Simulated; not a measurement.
Ionisation ladder of protactinium, from Pa to Pa21+. Each ion is in the ground configuration listed by NIST, and IE = E(next ion) - E(this ion). All-electron calculation, scalar-relativistic Kohn-Sham, PBE, spin-polarised, spherical densities, finite nucleus; open shells are filled with parallel spins first (spin-orbit coupling, left out, can overturn this in heavy ions); Fermi nuclear charge, rms radius 5.6995 fm. Program: a radial shooting solver on a logarithmic mesh with Libxc functionals.

\begin{tabular}{lrrrrrrr}
species & configuration & E (hartree) & IE, Delta-SCF (eV) & <r> HOMO (bohr) & IE, NIST (eV) & kind & error (eV) \\ \hline
Pa & [Rn] 5f2 6d1 7s2 & -27190.6171 & 5.658 & 3.26 & 5.9 & semi-emp. & -0.232 \\
Pa+ & [Rn] 5f2 7s2 & -27190.4091 & 12.592 & 3.79 & 11.9 & semi-emp. & +0.692 \\
Pa2+ & [Rn] 5f2 6d1 & -27189.9464 & 18.270 & 2.78 & 18.6 & semi-emp. & -0.330 \\
Pa3+ & [Rn] 5f2 & -27189.2750 & 31.453 & 1.48 & 30.9 & semi-emp. & +0.553 \\
Pa4+ & [Rn] 5f1 & -27188.1191 & 45.617 & 1.38 & 44.3 & theory & +1.317 \\
Pa5+ & [Rn] & -27186.4427 & 76.098 & 1.71 & 72 & theory & +4.098 \\
Pa6+ & [Hg] 6p5 & -27183.6461 & 88.521 & 1.68 & 85 & theory & +3.421 \\
Pa7+ & [Hg] 6p4 & -27180.3930 & 101.13 & 1.65 & 99 & theory & +2.2 \\
Pa8+ & [Hg] 6p3 & -27176.6765 & 117.66 & 1.61 & 111 & theory & +6.7 \\
Pa9+ & [Hg] 6p2 & -27172.3527 & 131.19 & 1.58 & 137 & theory & -5.8 \\
Pa10+ & [Hg] 6p1 & -27167.5315 & 144.83 & 1.56 & 153 & theory & -8.2 \\
Pa11+ & [Hg] & -27162.2090 & 190.71 & 1.35 & 187 & theory & +3.7 \\
Pa12+ & [Xe] 4f14 5d10 6s1 & -27155.2005 & 208.19 & 1.33 & 203 & theory & +5.2 \\
Pa13+ & [Xe] 4f14 5d10 & -27147.5497 & 295.86 & 0.868 & 292 & theory & +3.9 \\
Pa14+ & [Xe] 4f14 5d9 & -27136.6771 & 320.78 & 0.857 & 316 & theory & +4.8 \\
Pa15+ & [Xe] 4f14 5d8 & -27124.8888 & 346.06 & 0.847 & 342 & theory & +4.1 \\
Pa16+ & [Xe] 4f14 5d7 & -27112.1715 & 371.65 & 0.837 & 369 & theory & +2.7 \\
Pa17+ & [Xe] 4f14 5d6 & -27098.5136 & 397.51 & 0.827 & 395 & theory & +2.5 \\
Pa18+ & [Xe] 4f14 5d5 & -27083.9052 & 431.28 & 0.817 & 423 & theory & +8.3 \\
Pa19+ & [Xe] 4f14 5d4 & -27068.0560 & 458.57 & 0.808 & 460 & theory & -1.4 \\
Pa20+ & [Xe] 4f14 5d3 & -27051.2038 & 486.17 & 0.800 & 488 & theory & -1.8 \\
Pa21+ & [Xe] 4f14 5d2 & -27033.3374 & 514.03 & 0.791 & 518 & theory & -4.0 \\
\end{tabular}

Reference values: NIST Atomic Spectra Database (exp. = measured, semi-emp. = semi-empirical, theory = theoretical value adopted there). Errors are taken from the NIST values before rounding. The ionisation energy per charge of the ion left behind rises most, in proportion, at Pa5+ ([Rn]), from 9.123 to 12.683 eV. Against the entries that are not theoretical the mean signed error is +0.5 % and the largest +5.8 %. Open shells are spherical and high-spin; term and fine-structure splittings are not resolved. Spin-orbit splitting is averaged out at the scalar-relativistic level.

Time and hardware: 23 timed runs behind this took 0.27 to 0.38 s of wall time each (median 0.31 s), on one thread (processor not recorded).
